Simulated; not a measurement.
Al(Me)(PH2)2 (CH₇AlP₂), SMILES [PH2][Al]([PH2])[CH3].

Geometry optimised at TPSSh-D3(BJ)/def2-SVP. The structure was generated by enumeration; whether it is a known compound was not checked. One conformer was computed; it need not be the lowest.

Two levels are set side by side: PBE/def2-SVPD and PBE0/def2-SVPD. Energy differences of separate SCF runs at the same geometry; the states with an electron removed or added have multiplicity 2 and 2. Differences are taken from unrounded values.

```
quantity                            PBE
---------------------------------  ----
vertical ionisation energy (eV)    8.38
vertical singlet–triplet gap (eV)  3.65
```

Task: These are the PBE values. What does PBE0 give? (An estimate is asked for; the answer gives what the named calculation found.)

Result: 
| quantity | PBE0 | PBE minus PBE0 |
|---|---|---|
| vertical ionisation energy (eV) | 8.60 | -0.22 |
| vertical singlet–triplet gap (eV) | 3.90 | -0.25 |
